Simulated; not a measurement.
Starting geometry of a relaxation: Ge2H8Si (intended: SMILES [GeH3][SiH2][GeH3]), torsions set: H4-Ge1-Si2-Ge3 = -120 deg, Ge1-Si2-Ge3-H9 = -60 deg.

```xyz
11

Ge     1.5465     0.8936     0.7000
Si    -0.0812    -0.7476     0.6331
Ge    -1.4849    -0.3515    -1.1614
H      2.9455     0.2394     0.5691
H      1.3224     1.8844    -0.4707
H      1.4506     1.6547     2.0468
H     -0.8590    -0.7188     1.8805
H      0.5550    -2.0640     0.4774
H     -2.1500     1.0384    -0.9936
H     -2.5806    -1.4469    -1.2054
H     -0.6642    -0.3816    -2.4759
```
Charge 0, spin multiplicity 1.

**Question.** Where does a relaxation with PBE-D3(BJ)/def2-TZVP, restricted take it?

**Answer.** After 6 energy evaluations the energy has fallen by 10.07 kJ/mol and the intended bonds are there. The end point (Cs): first-order saddle, 80i cm⁻¹. The set torsions now read -120, -59°. The lowest imaginary mode moves mainly H6, H4, H5. The symmetry of the start probably held the run here.
Displaced along the imaginary mode, the structure relaxes by a further 2.89 kJ/mol and now the bonds are those of the previous point (now against before: another conformation, Ge–Si–Ge–H torsions 59/60/179/180° against 0/59/60/120/180°). The end point (C2v): minimum. The set torsions now read 180, -59°.

Final geometry:
```xyz
11

Ge     1.6389     0.8977     0.7036
Si     0.0351    -0.8613     0.5100
Ge    -1.6597    -0.2877    -1.0720
H      2.7425     0.5479     1.7315
H      2.3134     1.1611    -0.6646
H      0.9464     2.2053     1.1585
H     -0.5934    -1.1141     1.8463
H      0.7220    -2.1194     0.0741
H     -2.3786     1.0128    -0.6384
H     -2.7180    -1.4104    -1.2002
H     -1.0311    -0.0485    -2.4663
```

Bonds are judged by distance (1.2 times the sum of covalent radii, 1.32 for bridging hydrogen, 1.5 where pieces are held stiffly; atoms across a flat four-ring of two O, N, S or halogen bridges, and doubly bridged s-block atoms, are not joined).
